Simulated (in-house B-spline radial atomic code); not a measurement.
Successive ionisation energies of francium; each step leads to the configuration of the next row (after the last: [Kr] 4d10 4f12). Dirac energy differences include first-order Breit, QED and recoil terms. NIST's values go from ground level to ground level; the uncertainty of those that are theory runs from under 0.1 % in few-electron ions to several per cent in heavy many-electron ones. Computed with a radial B-spline atomic code at the basis-set limit: Dirac-Hartree-Fock, average of the configuration, finite nuclei.

```
  ion           configuration  ionisation energy (eV)  tabulated value (eV)    tabulated kind  computed minus tabulated (eV)  highest orbital  largest mean radius (bohr)
Fr11+           [Xe] 4f14 5d8                   225.4                 222.1  tabulated theory                            3.3            5d5/2                     0.97554
Fr12+           [Xe] 4f14 5d7                   248.3                   245  tabulated theory                            3.3            5d5/2                     0.96122
Fr13+           [Xe] 4f14 5d6                   271.7                   269  tabulated theory                            2.7            5d5/2                     0.94764
Fr14+           [Xe] 4f14 5d5                       ?                     ?  tabulated theory                              ?                ?                           ?
Fr15+           [Xe] 4f14 5d4                   320.0                   324  tabulated theory                           -4.0            5d5/2                      0.9224
Fr16+           [Xe] 4f14 5d3                   344.9                   349  tabulated theory                           -4.1            5d5/2                     0.91061
Fr17+           [Xe] 4f14 5d2                       ?                     ?  tabulated theory                              ?                ?                           ?
Fr18+           [Xe] 4f14 5d1                   395.9                   400  tabulated theory                           -4.1            5d5/2                     0.88844
Fr19+               [Xe] 4f14                   526.3                   530  tabulated theory                           -3.7            5p3/2                     0.79892
Fr20+  [Kr] 4d10 4f14 5s2 5p5                   555.2                   560  tabulated theory                           -4.8            5p3/2                     0.79142
Fr21+  [Kr] 4d10 4f14 5s2 5p4                       ?                     ?  tabulated theory                              ?                ?                           ?
Fr22+  [Kr] 4d10 4f14 5s2 5p3                   614.0                   620  tabulated theory                           -6.0            5p3/2                     0.77802
Fr23+  [Kr] 4d10 4f14 5s2 5p2                   643.9                   690  tabulated theory                          -46.1            5p3/2                      0.7716
Fr24+  [Kr] 4d10 4f14 5s2 5p1                   674.2                   720  tabulated theory                          -45.8            5p3/2                     0.76534
Fr25+      [Kr] 4d10 4f14 5s2                   789.1                   810  tabulated theory                          -20.9            5s1/2                     0.69002
Fr26+      [Kr] 4d10 4f14 5s1                   823.6                   850  tabulated theory                          -26.4            5s1/2                     0.68491
Fr27+          [Kr] 4d10 4f14                   963.4                   910  tabulated theory                           53.4            4f7/2                     0.38621
Fr28+          [Kr] 4d10 4f13                  1019.7                   980  tabulated theory                           39.7            4f7/2                     0.38356
```

Question: Fill in the row of Fr14+.

Answer: ionisation energy (eV): 295.6; tabulated value (eV): 293; computed minus tabulated (eV): 2.6; highest orbital: 5d5/2; largest mean radius (bohr): 0.93473.

Question: Fill in the row of Fr17+.

Answer: ionisation energy (eV): 370.2; tabulated value (eV): 375; computed minus tabulated (eV): -4.8; highest orbital: 5d5/2; largest mean radius (bohr): 0.8993.

Question: Fill in the row of Fr21+.

Answer: ionisation energy (eV): 584.4; tabulated value (eV): 590; computed minus tabulated (eV): -5.6; highest orbital: 5p3/2; largest mean radius (bohr): 0.78462.

Where a p, d or f electron is removed, the computed value is a mean over both j, so it misses the tabulated one by a part of the spin-orbit splitting; averaging over terms and missing correlation add to the gap, relatively most at low charge.

Timing: 19 timed runs behind this needed 0.73 to 2.3 s of wall time each (median 1.2 s), on one thread (processor not recorded).
